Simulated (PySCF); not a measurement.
**Finite-field polarisability of Ne²⁺ (neon, charge +2)**

[He] 2s2 2p4, high-spin 3P determinant. Computed with PySCF 2.14 in dyall-av3z (15s9p3d2f, 71 functions), with the non-relativistic Hamiltonian (point nucleus). Frozen: 1s2. Energy changes in a uniform field (μhartree):

```tsv
axis	F (au)	HF	MP2	CCSD	CCSD(T)
x	0.015	-101.710	-101.942	-101.824	-101.918
x	0.03	-406.848	-407.783	-407.309	-407.687
y	0.017	-98.375	-100.971	-101.360	-101.554
y	0.034	-393.562	-403.952	-405.509	-406.285
```

By symmetry the remaining axis equals x.

Task: Derive α along x at CCSD(T) from the two fields.

Result: With ΔE = −αF²/2 − γF⁴/24, α = −(16 ΔE(F) − ΔE(2F))/(6F²) = 0.9059 bohr³.

Task: And the mean polarisability at each level?

Result: The components xx, yy, zz at CCSD(T) are 0.9059, 0.7028, 0.9059, the third axis being equal by symmetry to one of the two computed. Means: HF 0.8296, MP2 0.8370, CCSD 0.8372, CCSD(T) 0.8382 bohr³.
